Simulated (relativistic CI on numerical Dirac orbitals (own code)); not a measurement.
Calculated levels, Cn

Method of calculation: Dirac-Coulomb-Breit CI, KLI orbitals optimised for each configuration, model QED (radiative potential, 1s self-energy scaled to tabulated hydrogen-like ionisation energies up to Z = 110 and extrapolated), valence Slater integrals scaled by 0.85, P86 correlation energy added to each configuration (own radial code, finite nucleus).

Configuration list (outside the closed core [Rn] 5f14): 6d¹⁰7s², 6d¹⁰7s7p, 6d¹⁰7s7d, 6d⁹7s²7p, 6d⁹7s²8s, 6d¹⁰7s8s, 6d¹⁰7s8p, 6d⁹7s²8p, 6d⁹7s²9s, 6d⁹7s²7d, 6d⁹7s²6f, 6d⁹7s²9p, 6d⁹7s²8d, 6d¹⁰7p², 6d⁹7p³, 6d⁹7p²8s, 6d¹⁰7d², 6d⁹7p7d², 6d⁹7d²8s. Double excitations out of closed p, d and f shells are left out; levels of such configurations are missing from the list, as are those of other unlisted configurations, and high levels can miss mixing partners. These lack a partner that the ground configuration has and come out too high: 6d⁹7s²8p, 6d⁹7s²9s, 6d⁹7s²7d, 6d⁹7s²6f, 6d⁹7s²9p.

```
No.  Configuration  Term  J  E (cm⁻¹)    %  Landé g  Lifetime (s)        jj configuration (%)
  1        6d¹⁰7s²    ¹S  0       0.0   98                                        closed (98)
  2       6d⁹7s²7p   ³P°  2   33557.5   61    1.346      1.43e+03          6d5/2^5 7p1/2 (96)
  3       6d⁹7s²7p   ³F°  3   36205.6   48    1.102      2.38e+01          6d5/2^5 7p1/2 (99)
  4       6d¹⁰7s7p   ³P°  0   44018.9   97                                      7s 7p1/2 (97)
  5       6d¹⁰7s7p   ³P°  1   47067.7   68    1.370      2.95e-08               7s 7p1/2 (74)
  6       6d⁹7s²7p   ³F°  4   55084.6   99    1.250      1.47e-02          6d5/2^5 7p3/2 (99)
  7       6d⁹7s²7p   ³F°  2   55124.2   46    1.010      6.85e-03          6d5/2^5 7p3/2 (60)
  8       6d⁹7s²7p   ¹P°  1   57069.4   38    1.144      1.44e-08          6d5/2^5 7p3/2 (87)
  9       6d⁹7s²7p   ¹D°  2   57845.3   57    0.912      1.46e-02  6d3/2^3 6d5/2^6 7p1/2 (65)
 10       6d⁹7s²7p   ³D°  3   58031.5   73    1.246      1.08e-02          6d5/2^5 7p3/2 (99)
 11       6d⁹7s²7p   ¹P°  1   64805.2   32    0.983      1.70e-08  6d3/2^3 6d5/2^6 7p1/2 (65)
 12       6d¹⁰7s7p   ³P°  2   67321.5   94    1.487      1.20e-02               7s 7p3/2 (94)
 13       6d⁹7s²8s    ³D  3   69356.1   99    1.334      6.66e-09             6d5/2^5 8s (99)
 14       6d⁹7s²8s    ¹D  2   69578.6   58    1.068      7.58e-09             6d5/2^5 8s (99)
 15       6d¹⁰7s7p   ¹P°  1   76459.4   56    1.011      4.45e-10               7s 7p3/2 (52)
 16       6d⁹7s²7p   ³P°  0   77457.5   96               3.55e-03  6d3/2^3 6d5/2^6 7p3/2 (96)
 17       6d¹⁰7s8s    ³S  1   78229.6   95    1.994      5.89e-09                  7s 8s (95)
 18       6d⁹7s²8p   ³F°  3   78569.9   37    1.099                        6d5/2^5 8p1/2 (80)
 19       6d⁹7s²8p   ³P°  2   78609.8   56    1.325                        6d5/2^5 8p1/2 (97)
 20       6d⁹7s²7p   ³D°  1   79378.1   44    0.991      1.77e-07  6d3/2^3 6d5/2^6 7p3/2 (86)
 21       6d⁹7s²7p   ³F°  3   79393.0   40    1.072      1.23e-07  6d3/2^3 6d5/2^6 7p3/2 (79)
 22       6d¹⁰7s8s    ¹S  0   79718.4   98               2.21e-08                  7s 8s (98)
 23       6d⁹7s²7p   ³D°  2   80794.5   51    1.076      2.73e-07  6d3/2^3 6d5/2^6 7p3/2 (90)
 24       6d⁹7s²8p   ³F°  4   81205.1  100    1.250      2.07e-08         6d5/2^5 8p3/2 (100)
 25       6d⁹7s²8p   ¹D°  2   81534.1   45    1.179      2.25e-08          6d5/2^5 8p3/2 (92)
 26       6d⁹7s²8p   ³D°  3   81756.7   74    1.248      2.15e-08          6d5/2^5 8p3/2 (99)
 27       6d⁹7s²7d    ³S  1   81804.8   51    1.731      5.84e-09          6d5/2^5 7d3/2 (83)
 28       6d⁹7s²7d    ¹G  4   81906.0   52    1.026      5.33e-09          6d5/2^5 7d3/2 (95)
 29       6d⁹7s²7d    ³P  2   81957.1   62    1.359      5.60e-09          6d5/2^5 7d3/2 (71)
 30       6d⁹7s²7d    ¹P  1   81977.8   59    0.983      6.10e-09          6d5/2^5 7d5/2 (84)
 31       6d⁹7s²7d    ³G  5   81981.9  100    1.200      5.84e-09         6d5/2^5 7d5/2 (100)
 32       6d⁹7s²7d    ³D  3   82129.4   65    1.241      5.77e-09          6d5/2^5 7d3/2 (65)
 33       6d⁹7s²7d    ¹D  2   82183.2   59    1.010      6.13e-09          6d5/2^5 7d5/2 (71)
 34       6d⁹7s²7d    ¹F  3   82227.2   59    1.043      5.99e-09          6d5/2^5 7d5/2 (65)
 35       6d⁹7s²7d    ³F  4   82272.4   89    1.224      6.19e-09          6d5/2^5 7d5/2 (95)
 36       6d⁹7s²7d    ¹S  0   82657.6   57               6.66e-09          6d5/2^5 7d5/2 (98)
 37       6d⁹7s²8p   ¹P°  1   82843.8   39    1.097      8.87e-10          6d5/2^5 8p3/2 (72)
 38       6d⁹7s²9s    ³D  3   84392.3   99    1.333      1.25e-08             6d5/2^5 9s (99)
 39       6d⁹7s²9s    ¹D  2   84463.3   60    1.067      1.45e-08            6d5/2^5 9s (100)
 40       6d¹⁰7s8p   ³P°  0   86824.1   97               3.43e-08               7s 8p1/2 (97)
 41       6d⁹7s²9p   ³P°  2   86920.3   55    1.324                        6d5/2^5 9p1/2 (99)
 42       6d⁹7s²9p   ³F°  3   86945.0   45    1.103                       6d5/2^5 9p1/2 (100)
 43       6d¹⁰7s8p   ³P°  1   87277.7   79    1.396                             7s 8p1/2 (80)
 44       6d⁹7s²6f   ³P°  1   87631.4   54    1.262                        6d5/2^5 6f7/2 (89)
 45       6d⁹7s²6f   ³P°  0   87656.1   97                                 6d5/2^5 6f5/2 (97)
 46       6d⁹7s²6f   ³P°  2   87657.9   40    1.260                        6d5/2^5 6f7/2 (78)
 47       6d⁹7s²6f   ³H°  6   87663.0  100    1.167                       6d5/2^5 6f7/2 (100)
 48       6d⁹7s²6f   ¹H°  5   87664.6   55    1.015                        6d5/2^5 6f5/2 (93)
 49       6d⁹7s²6f   ³D°  1   87689.0   53    0.885                        6d5/2^5 6f5/2 (82)
 50       6d⁹7s²6f   ³D°  3   87691.2   60    1.219                        6d5/2^5 6f7/2 (82)
 51       6d⁹7s²6f   ³F°  2   87691.4   40    0.908                        6d5/2^5 6f5/2 (78)
 52       6d⁹7s²6f   ³F°  4   87715.0   73    1.185                        6d5/2^5 6f7/2 (97)
 53       6d⁹7s²6f   ³G°  5   87716.4   88    1.178                        6d5/2^5 6f7/2 (93)
 54       6d⁹7s²6f   ¹F°  3   87717.0   42    0.964                        6d5/2^5 6f5/2 (82)
 55       6d⁹7s²6f   ³G°  4   87717.4   46    1.005                        6d5/2^5 6f5/2 (97)
 56       6d⁹7s²9p   ³F°  4   87863.6  100    1.250                       6d5/2^5 9p3/2 (100)
 57       6d⁹7s²9p   ¹D°  2   87927.5   50    1.182                        6d5/2^5 9p3/2 (97)
 58       6d⁹7s²9p   ³D°  3   88045.7   73    1.247                       6d5/2^5 9p3/2 (100)
 59       6d⁹7s²9p   ¹P°  1   88087.2   53    1.115      5.03e-09          6d5/2^5 9p3/2 (89)
 60       6d⁹7s²8d    ³S  1   88112.1   55    1.738      1.28e-08          6d5/2^5 8d3/2 (81)
 61       6d⁹7s²8d    ¹G  4   88190.1   51    1.027      9.46e-09          6d5/2^5 8d3/2 (95)
 62       6d⁹7s²8d    ³P  2   88205.0   58    1.344      1.08e-08          6d5/2^5 8d3/2 (76)
 63       6d⁹7s²8d    ¹P  1   88213.6   57    0.961      1.28e-08          6d5/2^5 8d5/2 (81)
 64       6d⁹7s²8d    ³G  5   88226.4  100    1.200      1.36e-08         6d5/2^5 8d5/2 (100)
 65       6d⁹7s²8d    ³D  3   88279.0   68    1.251      1.03e-08          6d5/2^5 8d3/2 (60)
 66       6d⁹7s²8d    ¹D  2   88308.5   59    1.023      1.10e-08          6d5/2^5 8d5/2 (76)
 67       6d⁹7s²8d    ¹F  3   88327.6   60    1.033      1.01e-08          6d5/2^5 8d5/2 (60)
 68       6d⁹7s²8d    ³F  4   88348.6   89    1.223      1.15e-08          6d5/2^5 8d5/2 (95)
 69       6d⁹7s²8d    ¹S  0   88663.7   58               8.28e-09          6d5/2^5 8d5/2 (99)
 70       6d¹⁰7s8p   ³P°  2   89449.7   97    1.496      2.73e-08               7s 8p3/2 (97)
```

Energies count from the lowest computed level; ° marks odd parity; lifetimes are radiative, by E1, M1, E2, M2, E3 decay to levels of this space only; some are left blank where a channel outside the calculation adds to the decay or the decay crosses a small, uncertain gap. Filled j subshells are mostly left out of the jj labels.

The mean weight of the leading LS term, summed over parents, in these 70 levels is 67 %, and that of the leading jj configuration (from the same eigenvectors) 88 %, so jj coupling describes them better and the LS labels are nominal.

Correlation outside the listed configurations is missing or only estimated: errors of thousands of cm⁻¹ between configurations and terms are usual at this charge. Rates and lifetimes follow the computed energies and can be off by large factors. The fine structure of a lone outer electron comes out too small, for d and f at times inverted, and misplaced configurations move strength between like terms.

LS names give the leading component of a level, which can be under half, so a name can repeat, a term be missing and a line seem to break the LS rules.

Cost: the calculation behind this took 3.8 s on one thread of Arm Neoverse V2. The host was shared with other jobs, which can slow a run.
